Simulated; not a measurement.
Species: Nb2+. Configuration: [Kr] 4d2 5d1 (not the ground configuration). Calculated with a radial shooting solver on a logarithmic mesh with Libxc functionals: scalar-relativistic Kohn-Sham, SCAN, spin-polarised, spherical densities, finite nucleus; open shells are filled with parallel spins first (spin-orbit coupling, left out, can overturn this in heavy ions); meta-GGA in the generalised Kohn-Sham scheme; Fermi nuclear charge, rms radius 4.324 fm.

Normalised radial functions P(r) = r R(r), r in bohr:

r,4p up,4p down,5d up
0.001921,0.0014,0.0014,0.0000
0.002604,0.0024,0.0025,0.0000
0.003501,0.0041,0.0042,0.0000
0.004745,0.0072,0.0073,0.0000
0.00643,0.0124,0.0125,0.0000
0.008645,0.0208,0.0211,0.0001
0.01172,0.0351,0.0355,0.0002
0.01575,0.0572,0.0579,0.0006
0.02135,0.0919,0.0931,0.0013
0.0287,0.1402,0.1420,0.0028
0.0389,0.2044,0.2070,0.0061
0.0523,0.2726,0.2761,0.0124
0.07088,0.3239,0.3281,0.0244
0.09607,0.3125,0.3165,0.0446
0.1292,0.1928,0.1952,0.0733
0.175,-0.0577,-0.0586,0.1083
0.2353,-0.3506,-0.3553,0.1347
0.3189,-0.5169,-0.5233,0.1317
0.4288,-0.3629,-0.3665,0.0788
0.5812,0.1300,0.1335,-0.0295
0.7814,0.6925,0.7023,-0.1580
1.059,0.9991,1.0049,-0.2512
1.435,0.8715,0.8672,-0.2349
1.93,0.5050,0.4988,-0.0832
2.615,0.1831,0.1788,0.1742
3.516,0.0397,0.0384,0.4250
4.765,0.0041,0.0039,0.5169
6.406,0.0002,0.0002,0.3823
8.682,0.0000,0.0000,0.1532
11.67,0.0000,0.0000,0.0303
15.82,0.0000,0.0000,0.0023

4p up: eigenvalue -60.435 eV, 2 radial nodes at r = 0.165, 0.543 bohr, <r> = 1.28 bohr, 90 % of the charge inside 1.88 bohr. 4p down: eigenvalue -58.410 eV, 2 radial nodes at r = 0.165, 0.543 bohr, <r> = 1.27 bohr, 90 % of the charge inside 1.87 bohr. 5d up: eigenvalue -8.720 eV, 2 radial nodes at r = 0.541, 2.15 bohr, <r> = 4.99 bohr, 90 % of the charge inside 7.14 bohr.

Empty levels of this run are not shown, since the potential may be unsettled where no density lies.

Cost: the calculation behind this took 0.22 s of wall time on one thread (processor not recorded).
